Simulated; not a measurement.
Gas-phase reaction R1 → P1, each structure at its B3LYP-D3(BJ)/def2-TZVP stationary point, reached from a drawn start; harmonic modes at that level show minima.
R1, BGeH7O2 (SMILES B[O][GeH3].O) (charge 0, multiplicity 1):
```xyz
11

O      0.515     0.208     0.138
Ge    -1.213     0.188     0.731
H     -1.520    -1.271     1.071
H     -2.053     0.726    -0.429
H     -1.255     1.108     1.960
B      1.550     0.887     0.666
H      1.400     1.581     1.634
H      2.617     0.776     0.136
O     -0.229    -1.693    -1.829
H      0.355    -1.100    -1.332
H     -0.167    -1.410    -2.746
```
P1, BGeH7O2 (SMILES BO.[OH][GeH3]) (charge 0, multiplicity 1, Z-matrix in Å and degrees):
```
O
H 1 0.9626
Ge 1 1.8114 2 113.79
H 3 1.5288 1 103.28 2 -177.09
H 3 1.5377 4 112.61 1 116.55
H 3 1.5379 4 112.58 5 126.30
H 1 1.7897 2 112.15 3 -140.70
O 7 0.9787 1 173.78 2 72.03
B 8 1.3417 7 113.59 1 -50.16
H 9 1.1954 8 118.05 7 179.86
H 9 1.2029 10 121.37 8 179.93
```

P less R. No zero-point or thermal terms; no spin–orbit coupling. One arrangement of each flexible species, with no search for the lowest. No counterpoise correction.

Correlated levels freeze the cores. In cc and def2 sets filled d and f shells under p-block atoms count as core.

The values were computed with an electronic-structure code. All values are computed, each at the level named.

Total energies in hartree:

```tsv
structure	PBE/def2-TZVPPD	B3LYP/def2-TZVPPD	CCSD(T)/aug-cc-pVTZ
R1	-2256.099575	-2256.698065	-2254.829315
P1	-2256.103330	-2256.701467	-2254.830673
```

Task: Work out the reaction energy at each level in kcal/mol (1 hartree = 627.50947 kcal/mol), and say how far PBE/def2-TZVPPD lies from CCSD(T)/aug-cc-pVTZ.

Result: 
- PBE/def2-TZVPPD: (-2256.103330) − (-2256.099575) = -0.003755 hartree = -2.36 kcal/mol
- B3LYP/def2-TZVPPD: (-2256.701467) − (-2256.698065) = -0.003402 hartree = -2.13 kcal/mol
- CCSD(T)/aug-cc-pVTZ: (-2254.830673) − (-2254.829315) = -0.001358 hartree = -0.85 kcal/mol
PBE/def2-TZVPPD less CCSD(T)/aug-cc-pVTZ: -1.51 kcal/mol. CCSD(T)/aug-cc-pVTZ is the level counted from, the highest shown, and no exact or measured value.
